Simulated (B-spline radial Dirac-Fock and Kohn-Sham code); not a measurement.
## Cm⁴⁺: L2-M45M45 lines in intermediate coupling

System: the Cm⁴⁺ ion in the configuration [Rn] 5f6.

These are calculated numbers from a radial B-spline solver; the model is Dirac-Fock energy differences between relaxed states, corrected for Breit and QED terms. The two-hole levels come from diagonalising the Coulomb interaction among the jj configurations; intensities are independent-particle Coulomb rates. Kinetic energies are from the vacuum level. The model has no electron correlation. Open outer shells are spectators and are not coupled to the holes.

```tsv
kinetic energy (eV)	J	leading jj holes (weight)	leading LS term (weight)
15006.2	0	M4M4 (1.00)	³P0 (0.55)
15038.2	2	M4M4 (1.00)	³F2 (0.64)
15241.7	4	M4M5 (1.00)	¹G4 (0.83)
15242.8	1	M4M5 (1.00)	³P1 (1.00)
15248.9	2	M4M5 (1.00)	³P2 (0.51)
15262.0	3	M4M5 (1.00)	³F3 (1.00)
15435.8	0	M5M5 (1.00)	¹S0 (0.55)
15463.2	2	M5M5 (1.00)	¹D2 (0.49)
15474.6	4	M5M5 (1.00)	³F4 (0.83)
```

The intensity is shared as follows: 15241.7 eV 67.5 %, 15038.2 eV 17.7 %, 15262.0 eV 8.3 %, 15006.2 eV 1.8 %, 15463.2 eV 1.6 %, 15248.9 eV 1.3 %, 15242.8 eV 1.0 %, 15474.6 eV 0.7 %, 15435.8 eV 0.2 %.

The strongest line, by its leading LS label ¹G4, lies at 15241.7 eV. The mean weight of the leading component is 1.00 in jj and 0.71 in LS coupling, so jj labels describe these levels better.
